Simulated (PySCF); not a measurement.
Si(H)2(OMe)2 (C2H8O2Si), SMILES CO[SiH2]OC. Atoms are numbered in the order given.

```xyz
13

Si    -0.0773    -0.6768     0.4606
O      1.5034    -0.4975     0.0203
C      2.1354     0.7578    -0.0990
O     -1.0171     0.1812    -0.6058
C     -2.3119     0.6670    -0.3546
H     -0.3334    -0.1251     1.8290
H     -0.3527    -2.1342     0.4139
H      3.1735     0.5988    -0.4286
H      1.6240     1.3961    -0.8402
H      2.1581     1.2947     0.8679
H     -2.4028     1.1007     0.6594
H     -2.5458     1.4558    -1.0868
H     -3.0711    -0.1297    -0.4568
```

Geometry: ωB97X-D3(BJ)/def2-SVP. One conformer was computed; it need not be the lowest.

All values below come from PBE/def2-TZVP run with PySCF.

ESP charges are fitted to the potential on shells at 1.4 to 2.0 van der Waals radii. Atomic charges (e):

| atom | Löwdin | Mulliken | meta-Löwdin | ESP fit | IAO |
|---|---|---|---|---|---|
| Si1 | 0.05 | 0.43 | 1.02 | 0.45 | 1.16 |
| O2 | 0.08 | -0.30 | -0.58 | -0.29 | -0.61 |
| C3 | -0.38 | -0.22 | -0.14 | -0.17 | -0.22 |
| O4 | 0.08 | -0.30 | -0.59 | -0.20 | -0.63 |
| C5 | -0.39 | -0.21 | -0.13 | -0.30 | -0.21 |
| H6 | -0.05 | -0.07 | -0.15 | -0.09 | -0.18 |
| H7 | -0.04 | -0.04 | -0.12 | -0.07 | -0.15 |
| H8 | 0.11 | 0.13 | 0.13 | 0.11 | 0.16 |
| H9 | 0.11 | 0.12 | 0.11 | 0.09 | 0.14 |
| H10 | 0.10 | 0.11 | 0.10 | 0.10 | 0.13 |
| H11 | 0.10 | 0.11 | 0.10 | 0.12 | 0.13 |
| H12 | 0.11 | 0.13 | 0.12 | 0.13 | 0.15 |
| H13 | 0.11 | 0.12 | 0.11 | 0.13 | 0.13 |

Computed Mayer and Wiberg (Löwdin basis) orders of the bonds:
```tsv
bond	Mayer	Wiberg
Si1–O2	1.24	1.60
O2–C3	0.97	1.53
Si1–O4	1.18	1.57
O4–C5	0.99	1.55
Si1–H6	0.90	0.92
Si1–H7	0.93	0.93
C3–H8	0.97	0.94
C3–H9	0.96	0.94
C3–H10	0.96	0.94
C5–H11	0.96	0.93
C5–H12	0.96	0.94
C5–H13	0.97	0.94
```
